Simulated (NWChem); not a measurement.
|  | SMILES | formula | geometry optimised at |
|---|---|---|---|
| A | [Cl][Sb]([Cl])[Br] | SbBrCl2 | PBE0/def2-SVP |
| B | [Cl][SbH][Cl] | SbHCl2 | PBE0/def2-SVP |
| C | [SiH](F)(C)F | CH4F2Si | PBE0/def2-SVP |
| D | CC(F)F | C2H4F2 | PBE0/def2-SVP |

Rank by static isotropic polarisability, lowest first, as NWChem gives it at PBE0/def2-SVPD; def2 core potentials past Kr.

D (29.1 bohr³), C (37.6 bohr³), B (71.0 bohr³), A (93.4 bohr³)
